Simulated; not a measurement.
All-electron atom: U LXXIII in [Ar] 3d2.

All-electron calculation, Dirac Kohn-Sham, LB94 model potential, spin-unpolarised, spherical densities, finite nucleus; open shells fill j = l - 1/2 first; Fermi nuclear charge, rms radius 5.8571 fm. Program: a radial shooting solver on a logarithmic mesh with Libxc functionals.

Energy parts (hartree):
| part | energy |
|---|---|
| kinetic | 28125.7081 |
| electron-nucleus | -52210.4881 |
| Hartree | 2295.0088 |
(The LB94 potential has no energy functional, so no total or exchange-correlation energy is given.)

Orbitals (lengths in bohr, moments of r in powers of bohr; r(max) is where P^2 peaks; r(90%) holds 90 % of the orbital's charge):
1s1/2: occ. 2; eigenvalue (hartree) -4482.431; r(90%) 0.0253; <r^4> 1.951e-07; r(max) 0.008124; <r> 0.01364
2s1/2: occ. 2; eigenvalue (hartree) -1011.554; r(90%) 0.0886; <r^4> 0.00002558; r(max) 0.04839; <r> 0.05610
2p1/2: occ. 2; eigenvalue (hartree) -986.2502; r(90%) 0.0767; <r^4> 0.00001453; r(max) 0.03447; <r> 0.04537
2p3/2: occ. 4; eigenvalue (hartree) -842.9037; r(90%) 0.0898; <r^4> 0.00002707; r(max) 0.04335; <r> 0.05538
3s1/2: occ. 2; eigenvalue (hartree) -391.8576; r(90%) 0.206; <r^4> 0.0007598; r(max) 0.1329; <r> 0.1401
3p1/2: occ. 2; eigenvalue (hartree) -381.7985; r(90%) 0.197; <r^4> 0.0006237; r(max) 0.1224; <r> 0.1306
3p3/2: occ. 4; eigenvalue (hartree) -344.5572; r(90%) 0.218; <r^4> 0.0009427; r(max) 0.1385; <r> 0.1464
3d3/2: occ. 2; eigenvalue (hartree) -330.7549; r(90%) 0.191; <r^4> 0.0005464; r(max) 0.1048; <r> 0.1246
3d5/2: occ. 0; eigenvalue (hartree) -322.7152; r(90%) 0.197; <r^4> 0.0006154; r(max) 0.1091; <r> 0.1293

The highest occupied level is 3d3/2 at -9000.3 eV. The density falls to 0.001 e/bohr^3 at r = 0.47 bohr.

Time and hardware: the run behind this took 0.14 s on one thread (processor not recorded).
